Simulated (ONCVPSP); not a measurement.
## Pseudopotential generation for Zr: ONCV, PBE, fully relativistic.

ONCVPSP 4.0.1 was run on this input:

```
# ATOM AND REFERENCE CONFIGURATION
# atsym  z   nc   nv     iexc    psfile
  Zr 40.00    6    4        4      upf
#
#   n    l    f
    1    0    2.00
    2    0    2.00
    2    1    6.00
    3    0    2.00
    3    1    6.00
    3    2   10.00
    4    0    2.00
    4    1    6.00
    4    2    2.00
    5    0    1.00
#
# PSEUDOPOTENTIAL AND OPTIMIZATION
# lmax
    2
#
#   l,   rc,      ep,       ncon, nbas, qcut
    0    1.60    0.00    5    8    7.40
    1    1.95    0.00    4    7    7.00
    2    2.75    0.00    3    7    5.90
#
# LOCAL POTENTIAL
# lloc, lpopt,  rc(5),   dvloc0
    4    5    1.00    0.00
#
# VANDERBILT-KLEINMAN-BYLANDER PROJECTORs
# l, nproj, debl
    0    2    2.20
    1    3    3.90
    2    2    1.40
#
# MODEL CORE CHARGE
# icmod, fcfact, rcfact
    3    5.50    1.55
#
# LOG DERIVATIVE ANALYSIS
# epsh1, epsh2, depsh
   -4.00    5.00    0.02
#
# OUTPUT GRID
# rlmax, drl
    6.00    0.01
#
# TEST CONFIGURATIONS
# ncnf
    4
# nvcnf
#   n    l    f
    4
    4    0    2.00
    4    1    6.00
    4    2    2.00
    5    0    2.00
#
    4
    4    0    2.00
    4    1    6.00
    4    2    2.00
    5    0    0.00
#
    4
    4    0    2.00
    4    1    6.00
    4    2    1.00
    5    0    0.00
#
    5
    4    0    2.00
    4    1    6.00
    4    2    1.00
    5    0    2.00
    5    1    1.00
#
```

Command:

```bash
oncvpspr.x < Zr.dat > Zr.out
```

Output (shortened: citation, most of the input echo, consistency checks and plot data are left out):

```
ONCVPSP  (Optimized Norm-Conservinng Vanderbilt PSeudopotential)
relativistic version 4.0.1

#   n    l    f        energy (Ha)
    1    0    2.00    -6.5502003D+02
    2    0    2.00    -9.0953806D+01
    2    1    6.00    -8.0122454D+01    -8.3277722D+01
    3    0    2.00    -1.5112332D+01
    3    1    6.00    -1.1752695D+01    -1.2254998D+01
    3    2   10.00    -6.6248210D+00    -6.7165755D+00
    4    0    2.00    -2.2473772D+00
    4    1    6.00    -1.4171911D+00    -1.4823519D+00
    4    2    2.00    -3.6476599D-01    -3.6995486D-01
    5    0    1.00    -3.6541470D-01

Reference configufation results
  iterations    23
  all-electron total energy (Ha)   -3.59869368D+03

Begin loop to  construct optimized pseudo wave functions
and semi-local pseudopoentials for all angular momenta

Calculating optimized projector #   1

 for l=   0

    Fraction of norm inside rc  0.832385
    Optimizing pswf for qcut=   7.40 a_B^-1,  ecut=  27.39 Ha
    Residual kinetic energy error=  8.20D-05 Ha
 ERROR pspot:  first pseudo wave function has node,          program will stop
 ERROR pspot: try changing psp parameters for this l
```

The run stopped because the optimised pseudo-wave of the first projector has a node, so the radial equation cannot be inverted for a potential.

The run took about 0.2 s on one core of a shared server CPU.
